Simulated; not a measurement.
The aim was a calculation of BFO, charge -1, doublet, geometry from GFN2-xTB (a state made from the parent by changing its charge; the spin is typed, not shown lowest) (a gas-phase anion, which may not be bound at this level) with HF/cc-pVTZ.

The input:
Input:
```yaml
crystal:
  periodic: [false, false, false]
  atoms:
    - {symbol: F, position_ang: [-1.24683535, 0.25242514, 0.11009263]}
    - {symbol: B, position_ang: [0.20092821, -0.49119948, -0.30936392]}
    - {symbol: O, position_ang: [1.27710964, 0.02302140, 0.06949823]}
basis:
  gaussian:
  orbitals: cc-pVTZ
hamiltonian:
  xc: hf
total_charge: -1
magnetization: {spin_polarized: true, initial_magnetization: 1}
```

It wrote (shortened):

```
Error: YAML parse error: error: line 8 column 11: `gaussian:` is empty; name the basis at `orbitals`, or remove the key
  --> <input>:8:11
   |
 6 |     - {symbol: O, position_ang: [1.27710964, 0.02302140, 0.06949823]}
 7 | basis:
 8 |   gaussian:
   |           ^ `gaussian:` is empty; name the basis at `orbitals`, or remove the key
 9 |   orbitals: cc-pVTZ
10 | hamiltonian:
   |
```

**Question.** Find the mistake and give the fix.

**Answer.** The block under gaussian lost its indent. The program stops before any SCF cycle: `Error: YAML parse error: error: line 8 column 11: 'gaussian:' is empty; name the basis at 'orbitals', or remove the key`. Mend: indent orbitals under gaussian.
Input:
```diff
   gaussian:
-  orbitals: cc-pVTZ
+    orbitals: cc-pVTZ
 hamiltonian:
```
The mended run converges to -199.09537 Eh.
